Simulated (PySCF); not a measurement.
Isomers of C4H3ClF4, one GFN2-xTB conformer each. Single-point energies are computed at CAM-B3LYP/def2-SVPD (PySCF, gas phase, no added dispersion term), electronic only.

Question: Rank them by CAM-B3LYP/def2-SVPD energy, lowest first (kJ/mol).
A. `[F:1]/[C:2](=[CH:3]\[C:4]([F:5])([F:6])[F:7])[CH2:8][Cl:9]` with F1–C2–C8–Cl9 179°
B. `[F:1]/[C:2](=[CH:3]/[CH2:4][Cl:5])[C:6]([F:7])([F:8])[F:9]` with C2–C3–C4–Cl5 114°

Answer: A (0.0), B (22.4).

GFN2-xTB itself gives, in the same order: 0.0, 18.8. Both levels put the same isomer lowest.

Question: Which frontier levels, dipoles and rotational constants go with these structures?

Answer: 
```
             SMILES  HOMO (eV, CAM-B3LYP/def2-SVPD)  LUMO (eV)  dipole (D)       A, B, C (MHz)
F/C(=C\C(F)(F)F)CCl                          -10.00       0.11        2.98  2403, 721.7, 616.7
F/C(=C/CCl)C(F)(F)F                           -9.84      -0.36        2.02  2287, 789.8, 692.6
```

Timing: two timed runs behind this (TDDFT CAM-B3LYP/def2-SVPD; inputs of 12 atoms) took 69 s of wall time each, on one thread of Arm Neoverse V1 (where recorded). Some hosts were shared, so the times are rough.
